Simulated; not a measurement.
Fl, 114 electrons, occupied as [Rn] 5f14 6d9.5 7s2 7p2.5 (fractional occupations, a model configuration). All-electron calculation, non-relativistic Kohn-Sham, PBEsol, spin-polarised, spherical densities, point nucleus; open shells are filled with parallel spins first (spin-orbit coupling, left out, can overturn this in heavy ions); relativity is left out, which matters for an element this heavy. Program: a radial shooting solver on a logarithmic mesh with Libxc functionals.

Local quantities along the radius. ELF = 1/(1 + alpha^2) is the electron localisation function; alpha = (tau - tau_W)/tau_unif compares the Pauli kinetic energy density with that of the uniform gas (summed over spins).

```
   r/bohr * ELF (the largest magnitude, 0.999, reaches the edge; | marks zero)
 0.001159 |                                                      *
 0.001609 |                                                      *
 0.002216 |                                                      *
 0.003076 |                                                      *
 0.004236 |                                                      *
  0.00588 |                                                     *
 0.008097 |                                                   *
  0.01124 |                                         *
  0.01548 |                       *
  0.02149 |                   *
  0.02959 |                                *
  0.04108 |                                     *
  0.05657 |                        *
  0.07853 |                         *
   0.1082 |                                   *
   0.1501 |                     *
   0.2068 |                               *
    0.287 |                                 *
   0.3953 |              *
   0.5443 |                                      *
   0.7556 |                     *
    1.041 |                           *
    1.445 |                                  *
    1.989 |                *
    2.762 |                         *
    3.803 |                                        *
    5.279 |                           *
     7.27 |    *
    10.09 *
```

On this mesh the ELF has minima near r = 0.018, 0.066, 0.15, 0.40, 0.89, 2.4 bohr, which separate the shells, and maxima near 0.035 (0.69), 0.11 (0.65), 0.24 (0.70), 0.54 (0.72), 1.2 (0.67), 3.8 (0.75).

Self-consistent cycle (total energy in hartree, residual of the potential): 1: -42687.84572, 7e+00; 2: -42689.47307, 4e+00; 3: -42689.90904, 8e-01; 4: -42689.91330, 9e-02; 5: -42689.91407, 5e-03; 6: -42689.91407, 7e-04; 7: -42689.91407, 2e-04; 8: -42689.91407, 3e-05; 9: -42689.91407, 1e-06; 10: -42689.91407, 3e-07; 11: -42689.91407, 1e-07; 12: -42689.91407, 6e-08; 13: -42689.91407, 5e-09.

Timing: the calculation behind this took 0.39 s of wall time on one thread of Arm Neoverse N1. The host was shared, so the time is rough.
